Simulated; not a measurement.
Kinetic energies: the exact non-interacting value of the Kohn-Sham orbitals and orbital-free approximations, as 100 (|E| - |E exact|)/|E exact|, negative where the magnitude is too small. Species: Ga3+ [Ar] 3d10; Si4+ [Ne]; Ac3+ [Rn]; Ge3+ [Ar] 3d10 4s1; Eu [Xe] 4f7 6s2. Method: non-relativistic Kohn-Sham, PBE, spin-polarised, spherical densities, point nucleus; computed with a radial shooting solver on a logarithmic mesh with Libxc functionals. Every spin shell is full or empty, so the densities are truly spherical. Functionals are evaluated on that one density, not self-consistently.

functional	Ga3+	Si4+	Ac3+	Ge3+	Eu
exact (hartree)	1921.22	285.073	23720.0	2073.26	10423.3
Thomas-Fermi	-6.26	-7.50	-4.44	-6.18	-5.02
von Weizsacker	-51.13	-35.76	-65.85	-51.66	-61.51
TF + vW	+42.60	+56.75	+29.71	+42.17	+33.48
TF + vW/9	-0.83	-0.36	-0.65	-0.81	-0.74
TF + vW/5	+3.51	+5.35	+2.39	+3.49	+2.68
LC94	-0.08	+0.27	+0.04	-0.05	-0.01
APBEK	+0.01	+0.39	+0.06	+0.04	+0.03
revAPBEK	+0.25	+0.79	+0.19	+0.27	+0.19
Perdew 92	-0.82	-0.34	-0.64	-0.80	-0.73
Thakkar	-0.54	+0.11	-0.79	-0.52	-0.73
Pearson	-1.26	-1.66	-0.79	-1.21	-0.93
LKT	+23.12	+33.14	+15.30	+22.85	+17.47
PG1	+18.32	+27.11	+11.92	+18.09	+13.66
DePristo-Kress	-0.17	+0.23	-0.19	-0.14	-0.20
Ernzerhof	-0.45	+0.47	-0.45	-0.43	-0.50

Run times: 5 timed runs behind this needed 0.16 to 0.43 s of wall time each (median 0.25 s), on one thread of Arm Neoverse N1. The hosts were shared with other jobs, which can slow a run.
